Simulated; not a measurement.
The numbers below are computed, except where a source is named.
Species: Hf II. Configuration: [Xe] 4f14 5d1 6s2. Level of theory: Dirac Kohn-Sham, LDA (Slater exchange, VWN5 correlation), spin-unpolarised, spherical densities, finite nucleus; open shells are shared between the two j in proportion to 2j + 1; Fermi nuclear charge, rms radius 5.347 fm (a radial shooting solver on a logarithmic mesh with Libxc functionals).

Radial electron density D(r) = 4 pi r^2 rho(r):

r (bohr),D(r) (e/bohr)
0.001735,15.93
0.002352,24.47
0.003187,36.40
0.00432,51.88
0.005854,69.86
0.007871,86.85
0.01067,98.83
0.01446,100.7
0.01959,93.88
0.02655,89.81
0.03599,102.3
0.04877,124.9
0.0661,127.8
0.08958,106.4
0.1214,104.6
0.1645,119.0
0.223,89.60
0.3022,59.24
0.4096,69.63
0.5551,57.55
0.7523,29.54
1.011,16.84
1.371,9.403
1.858,3.755
2.518,1.629
3.412,0.8326
4.625,0.2456
6.268,0.02778
8.495,0.0009102

D(r) has 4 maxima, at r = 0.0130, 0.0586, 0.162, 0.437 bohr, and minima at 0.0253, 0.106, 0.310 bohr, inside which lie 2.02, 11.15, 29.89 electrons.

Time and hardware: the calculation behind this took 2.9 s (wall time) on one thread (processor not recorded).
